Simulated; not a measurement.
Results of a calculation; reference values are marked as such.
Q: Ionisation of the bohrium ion Bh2+, [Rn] 5f14 6d4 7s1, to [Rn] 5f14 6d4 as the strength of local exchange is varied. Level of theory: Dirac Kohn-Sham, Slater X-alpha exchange (alpha = 2/3 is LDA exchange), no correlation, spin-unpolarised, spherical densities, finite nucleus; open shells are shared between the two j in proportion to 2j + 1; Fermi nuclear charge, rms radius 5.97 fm (estimated from 0.836 A^(1/3) + 0.57 fm) (a radial shooting solver on a logarithmic mesh with Libxc functionals).

| alpha | E(Bh2+) (hartree) | exchange (hartree) | IE (eV) | -e of the level emptied (eV) | <r> of it (bohr) |
|---|---|---|---|---|---|
| 0.613 | -41711.0482 | -558.5337 | 25.517 | 21.390 (7s1/2) | 2.619 |
| 0.668 | -41761.1927 | -609.4073 | 26.072 | 21.929 (7s1/2) | 2.596 |
| 0.78 | -41863.4986 | -713.3910 | 27.220 | 23.049 (7s1/2) | 2.549 |
| 0.781 | -41864.4132 | -714.3218 | 27.230 | 23.059 (7s1/2) | 2.549 |
| 0.813 | -41893.6917 | -744.1279 | 27.563 | 23.384 (7s1/2) | 2.536 |
| 0.892 | -41966.0639 | -817.8929 | 28.392 | 24.196 (7s1/2) | 2.504 |
| ? | -41760.2804 | -608.4812 | 26.062 | 21.920 (7s1/2) | 2.596 |

Which alpha was used in the last row?

A: alpha = 0.667. NIST Atomic Spectra Database: 26.7 +/- 0.5 eV (semi-empirical). The Delta-SCF value meets it near alpha = 0.73. Spin polarisation and multiplet splitting are left out, so open shells lie too high by an amount that depends on their filling. Sharing an open shell by 2j + 1 raises it above the true ground level by a part of the spin-orbit splitting, which enters the differences from NIST.

Beside tabulated values, note that spin-unpolarised runs miss the spin-polarisation part of the exchange energy of open shells.

Time and hardware: 14 timed runs behind this needed 0.21 to 0.22 s of wall time each (median 0.21 s), on one thread (processor not recorded).
